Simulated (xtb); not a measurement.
H3Cl3HfOSi, charge +3, doublet, geometry from GFN2-xTB of the parent state (such geometries of metal compounds can be far from the true shape) (the multiplicity is a formal guess).

The xtb input:
```
$ xtb mol.xyz --gfn 1 --chrg 3 --uhf 1 --json

# file mol.xyz
9

Hf     0.33732398     0.18090763     0.14628208
Cl     1.31948758     0.75671990     2.05459739
Cl    -1.27596727    -1.39460530     0.84325737
Cl    -1.08649797     1.80773222    -0.37521080
O      0.51348368    -0.75829073    -1.52770470
Si    -0.55598941    -1.53378537    -2.42032434
H     -1.49348295    -1.96750349    -1.12879155
H      0.00862674    -2.76794381    -2.95969979
H     -1.39586725    -0.63797744    -3.22258802
```

**Question.** What does this run give for the partial charges in atom order, total energy?

**Answer.** 
```json
{
 "partial_charges_in_atom_order": "Hf1 1.32, Cl2 0.30, Cl3 0.32, Cl4 0.20, O5 -0.52, Si6 0.73, H7 0.26, H8 0.22, H9 0.17",
 "total_energy": "-551.9651 eV"
}
```
